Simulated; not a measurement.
`[NH2][GaH][SiH2][SiH3]` + `C=C([SiH3])S` → `C=C(S)[SiH2][SiH3]` + `[NH2][GaH][SiH3]`  (redistribution)

Isolated molecules relaxed with PBE0-D4/def2-TZVP; ΔE leaves out vibrations. CCSD(T)/CBS adds triple-zeta CCSD(T) − MP2 to the extrapolated MP2 energy (def2 sets, frozen cores). Functionals use def2-TZVPP. For Ga outer-core shells are correlated without core-valence functions, which leaves a few kJ/mol of doubt a bond. Scalar relativity is left out up to krypton. One conformer a species, not always the lowest.

`[NH2][GaH][SiH2][SiH3]`:

Z-matrix (Å, degrees):
```
Si
Ga 1 2.399
Si 1 2.339 2 110.6
H 1 1.492 2 110.9 3 119.8
H 1 1.492 2 111.3 3 -120.5
N 2 1.816 1 117.0 3 103.5
H 2 1.566 1 127.2 3 -74.5
H 3 1.489 1 109.8 2 -60.4
H 3 1.488 1 112.1 2 179.0
H 3 1.489 1 109.9 2 58.4
H 6 1.006 2 124.2 1 2.7
H 6 1.006 2 123.9 1 -178.9
```

`C=C([SiH3])S`:

```xyz
10

C     1.429    0.011    0.024
C     0.143    0.342    0.155
Si   -1.197   -0.847   -0.397
S    -0.439    1.851    0.827
H     1.712   -0.945   -0.402
H     2.238    0.669    0.331
H    -2.045   -0.218   -1.443
H    -2.066   -1.214    0.751
H    -0.531   -2.057   -0.940
H     0.756    2.409    1.095
```

`C=C(S)[SiH2][SiH3]`:

```xyz
13

C     0.338   -2.173    0.109
C    -0.077   -1.051   -0.480
S    -1.568   -0.886   -1.385
Si    0.921    0.533   -0.335
Si   -0.320    2.175    0.782
H     1.274   -2.197    0.656
H    -0.230   -3.099    0.071
H    -2.024   -2.142   -1.225
H     2.164    0.203    0.413
H     1.285    1.030   -1.691
H    -0.777    1.659    2.100
H     0.522    3.382    1.005
H    -1.508    2.566   -0.023
```

`[NH2][GaH][SiH3]`:

Cartesian coordinates in Å:
```
N 1.065 1.322 1.010
Ga -0.480 0.410 0.720
Si -0.496 -1.156 -1.102
H 1.190 2.001 1.741
H 1.898 1.207 0.458
H -1.653 0.747 1.703
H -0.794 -2.534 -0.619
H 0.814 -1.196 -1.810
H -1.543 -0.802 -2.101
```

```tsv
level	ΔE (eV)
r2SCAN	0.08
PBE0	0.08
```

(1) What does CCSD(T)/CBS give? (An estimate is asked.)

Largest T1 diagnostic among the species: 0.015.

## Answers

(1) Computed: +0.08 eV. The listed levels differ from it by 0.00, 0.00 eV.

CCSD(T)/CBS has its own doubt, a few kJ/mol and more with outer-core shells, so smaller differences from it don't rank the levels.

Wall times of runs on species here (9 to 13 atoms): PBE0-D4/def2-TZVPP single point (4 runs), 3.7 to 5.5 s each on 2 to 4 threads; PBE0-D4/def2-TZVP relaxation (4 runs), 29 to 82 s each on 2 to 4 threads; PBE0-D4/def2-TZVP vibrational analysis (2 runs), 1.8 to 2.9 min each on 2 threads; CCSD(T)/def2-TZVPP single point (4 runs), 94 s to 4.7 min each on 2 to 4 threads. They ran on Arm Neoverse V1 or Arm Neoverse V2. The hosts were shared, so the times are rough. The program was a development build.
